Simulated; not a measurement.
Question: The mean radii <r> (bohr) of the occupied orbitals of an atom or ion are listed with their occupations. Calculated with a radial shooting solver on a logarithmic mesh with Libxc functionals: scalar-relativistic Kohn-Sham, BLYP, spin-polarised, spherical densities, finite nucleus; Fermi nuclear charge, rms radius of each element as measured or else 0.836 A^(1/3) + 0.57 fm.

| orbital | occ. | <r> |
|---|---|---|
| 1s down | 1 | 0.01220 |
| 1s up | 1 | 0.01220 |
| 2s up | 1 | 0.05115 |
| 2s down | 1 | 0.05115 |
| 2p up | 3 | 0.04873 |
| 2p down | 3 | 0.04873 |
| 3s up | 1 | 0.1322 |
| 3s down | 1 | 0.1322 |
| 3p up | 3 | 0.1382 |
| 3p down | 3 | 0.1382 |
| 3d up | 5 | 0.1262 |
| 3d down | 5 | 0.1262 |
| 4s up | 1 | 0.2841 |
| 4s down | 1 | 0.2841 |
| 4p up | 3 | 0.3092 |
| 4p down | 3 | 0.3092 |
| 4d up | 5 | 0.3196 |
| 4d down | 5 | 0.3196 |
| 4f up | 7 | 0.3098 |
| 4f down | 7 | 0.3097 |
| 5s up | 1 | 0.5768 |
| 5s down | 1 | 0.5754 |
| 5p up | 3 | 0.6514 |
| 5p down | 3 | 0.6498 |
| 5d up | 5 | 0.7452 |
| 5d down | 5 | 0.7442 |
| 6s up | 1 | 1.190 |
| 6s down | 1 | 1.200 |
| 6p up | 3 | 1.408 |
| 6p down | 3 | 1.424 |
| 5f up | 6 | 0.9591 |

Name the element and its charge. Open shells, if any, are filled with parallel spins first.

Answer: Z = 99, einsteinium, charge +7: Es7+ in [Rn] 5f6. The 1s radius gives Z: for a bare nucleus <r> = (2 gamma + 1)/(2Z) with gamma = sqrt(1 - (Z/c)^2), 0.01203 bohr for Z = 99, and screening makes it slightly larger (0.01220 here). The occupations add up to 92, and the charge is Z minus that.

Time and hardware: the calculation behind this needed 0.25 s on one thread (processor not recorded).
